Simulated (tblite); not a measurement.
Compound: C2H9FSSi2.
Z-matrix (Å and degrees, GFN2-xTB geometry), rows numbered from 1:
```
C 
C   1  1.5172
F   2  1.3984  1  108.86
Si  2  1.9233  1  114.42  3  -120.13
S   4  2.1330  2  110.22  1    54.02
Si  5  2.1696  4  104.45  2    52.11
H   1  1.0889  2  110.68  3   -54.50
H   1  1.0865  2  109.23  3  -174.58
H   1  1.0882  2  110.50  3    65.89
H   2  1.0956  1  110.01  3   114.09
H   4  1.4584  2  107.46  1   174.30
H   4  1.4536  2  109.33  1   -61.01
H   6  1.4547  5  108.12  4   -78.39
H   6  1.4542  5  101.51  4   163.32
H   6  1.4543  5  107.88  4    44.01
```

Level: GFN2-xTB in tblite, geometry and Hessian alike; calculated harmonic values, unscaled, isolated species. Against measured fundamentals such values can be off by several per cent, at times by over 20. Modes of hydrogen on silicon can be 10 to 20 % off. One conformer, not necessarily the lowest.

Harmonic wavenumbers (cm⁻¹): 51.4, 58.1, 95.3, 133.9, 145.9, 193.7, 217.6, 326.4, 432.4, 454.4, 488.8, 497.3, 536.2, 567.1, 590.0, 635.8, 716.5, 734.0, 752.1, 767.8, 778.8, 902.1, 994.3, 1068.0, 1119.4, 1246.3, 1294.8, 1403.6, 1478.8, 1494.7, 2302.8, 2336.3, 2339.2, 2349.6, 2353.5, 2917.1, 3021.8, 3033.1, 3049.2.

A = 2282, B = 1339, C = 1068 MHz; mass 139.995 u (most abundant isotopes); point group C1, symmetry number 1.

Zero-point energy?

Half the sum of the wavenumbers: 21939 cm⁻¹ = 62.73 kcal/mol.

What is S at 400 K and 1 bar for an ideal gas of classical rigid rotors and harmonic oscillators?

Translation 42.21, rotation 29.85, vibration 40.55: S = 112.6 cal/(mol K).

And Cp and H(400 K) − H(0)?

Cp = 45.65 cal/(mol K), of which vibrations give 37.70 (their classical limit is 39 R = 77.5); H(400 K) − H(0) = 11.40 kcal/mol without the zero-point energy, 8.22 from vibrations.

What must be added to the electronic energy to get the Gibbs energy at 400 K and 1 bar?

ZPE + [H(400 K) − H(0)] − T·S = 62.73 + 11.40 − 45.04 = 29.09 kcal/mol.

How do the functions run with temperature in this model?

```csv
T (K),S (cal/(mol K)),Cp (cal/(mol K)),H − H(0) (kcal/mol),G − H(0) (kcal/mol),ln q(vib)
150,79.2,24.2,2.44,-9.44,3.33
250,93.9,34.1,5.36,-18.12,6.08
298.15,100.3,38.3,7.11,-22.79,7.38
600,133.2,55.9,21.62,-58.30,15.01
900,157.9,65.7,39.97,-102.11,21.58
```

q(vib) and H(0) count from the zero-point level.

Blend soft modes into free rotors: weight 1/[1 + (100 cm⁻¹/ν̃)⁴] for the oscillator and the rest for a rotor with moment μB/(μ + B), μ = h/(8π²ν), B = 10⁻⁴⁴ kg m². What vibrational entropy results?

37.08 cal/(mol K) in place of 40.55, which changes −T·S at 400 K by +1.39 kcal/mol.

Which modes carry the vibrational entropy at 400 K?

51.4 cm⁻¹: 5.34; 58.1 cm⁻¹: 5.10; 95.3 cm⁻¹: 4.12; 133.9 cm⁻¹: 3.46; 145.9 cm⁻¹: 3.29; 193.7 cm⁻¹: 2.75 cal/(mol K); the other 33 give 16.48 together.

Hindered rotation and anharmonicity are outside this model. Other conformers, if any are populated, would add a mixing term that is left out. The structure is chiral; the term R ln 2 for an equal mix with its mirror image is left out.

The GFN2-xTB harmonic vibrations run behind this (15 atoms in its input) took 0.89 s (wall time) on one thread of Arm Neoverse N1. The host was shared with other jobs.
